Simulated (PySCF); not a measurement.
## A survey of 29Si NMR shifts

Theory: GFN2-xTB geometry, shieldings: GIAO PBE0/pcSseg-1, in PySCF 2.14.0 with density-fitted response routines (one averaged value for each set of equivalent atoms, relativity neglected, no solvent, one conformer).

Shieldings were converted by a linear fit to measured shifts: 29Si: δ = 279.94 − 0.822σ (rms 8.9 ppm, 72 shifts, 25.8 ppm with the 6 outliers that the fit left out vs TMS, solution or neat liquid). Occasional misses reach two or three times the rms, and more in compound classes unlike the fitted ones.

Task: Give the 29Si shifts of `CS(=O)(=O)[C@@H]1CC[SiH2]1`, `C#C/C=C(/F)[SiH2]C#C`, `COC[SiH2][SiH2]C(Cl)Cl`.

Result: 
```
                                               compound                                       environment  δ (ppm)
                             CS(=O)(=O)[C@@H]1CC[SiH2]1  silicon bonded to 2 C, 2 H, in a 4-membered ring    -31.3
                                   C#C/C=C(/F)[SiH2]C#C                        silicon bonded to 2 C, 2 H    -71.4
[CH3:1][O:2][CH2:3][SiH2:4][SiH2:5][CH:6]([Cl:7])[Cl:8]                 Si5: silicon bonded to C, Si, 2 H    -46.7
[CH3:1][O:2][CH2:3][SiH2:4][SiH2:5][CH:6]([Cl:7])[Cl:8]                 Si4: silicon bonded to C, Si, 2 H    -59.8
```

Task: Order these by 29Si shift, lowest first.
A. CS[Si@H](O)CCC=O
B. C#C[Si@@H]1C=CC=C1F
C. COC1=C[SiH2]C=C1
D. CS(=O)(=O)[C@@H]1CC[SiH2]1
E. C=C1[SiH2]OC=C1C
F. C#C/C=C(\F)[SiH2]C#C

Result: F (-70.6 ppm, silicon bonded to 2 C, 2 H), B (-59.8 ppm, silicon bonded to 3 C, H, in a 5-membered ring), C (-42.7 ppm, silicon bonded to 2 C, 2 H, in a 5-membered ring), D (-31.3 ppm, silicon bonded to 2 C, 2 H, in a 4-membered ring), E (-17.8 ppm, silicon bonded to C, O, 2 H, in a 5-membered ring), A (-8.0 ppm, silicon bonded to C, O, S, H).

Time and hardware: 9 timed runs behind this (PBE0/pcSseg-1 NMR shielding; inputs of 13 to 18 atoms) took 14 to 92 s of wall time each (median 39 s), on one thread of various AMD EPYC, Arm Neoverse and Intel Xeon processors. The hosts were shared, so the times are rough.
